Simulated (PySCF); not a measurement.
**Electron correlation in Bk⁺ (berkelium, charge +1)**

[Rn] 5f9 7s1, one real determinant. Calculation: PySCF 2.14, in cc-pVDZ-X2C (9s8p6d4f1g, 100 functions); scalar relativity by spin-free X2C-1e. Frozen: [Kr] 4d10 4f14; 36 electrons correlated.

MP2 pair energies summed by pair of shells (mhartree):

| pair | energy | share (%) |
| --- | --- | --- |
| 5f-6p | -227.37 | 21.7 |
| 5f-5f | -192.84 | 18.4 |
| 5d-5f | -169.74 | 16.2 |
| 6p-6p | -97.61 | 9.3 |
| 5d-5d | -84.04 | 8.0 |
| 5d-6p | -76.96 | 7.3 |
| 5f-6s | -37.56 | 3.6 |
| 5p-5d | -27.39 | 2.6 |
| 5d-6s | -25.08 | 2.4 |
| 6s-6p | -24.19 | 2.3 |
| 6p-7s | -19.08 | 1.8 |
| 5p-5f | -17.58 | 1.7 |
| 5f-7s | -14.02 | 1.3 |
| 5p-5p | -6.92 | 0.7 |
| 5p-6p | -6.20 | 0.6 |
| 5s-5d | -4.29 | 0.4 |
| 6s-6s | -4.03 | 0.4 |
| 5p-6s | -3.72 | 0.4 |
| 5d-7s | -2.56 | 0.2 |
| 5s-5p | -2.49 | 0.2 |
| 5s-5f | -2.47 | 0.2 |
| 6s-7s | -0.85 | 0.1 |
| 5s-6p | -0.54 | 0.1 |
| 5s-5s | -0.46 | 0.0 |
| 5s-6s | -0.17 | 0.0 |
| 5p-7s | -0.15 | 0.0 |
| 5s-7s | -0.01 | 0.0 |

Total MP2 correlation energy: -1048.3 mhartree.

Same-spin part -421.20 and opposite-spin part -627.12 mhartree; SCS-MP2 scales them by 1/3 and 6/5 to -892.95 mhartree.

The reference is one real determinant that mixes LS terms of this configuration.

This basis was not built for core-valence correlation, so the inner-shell part is incomplete.
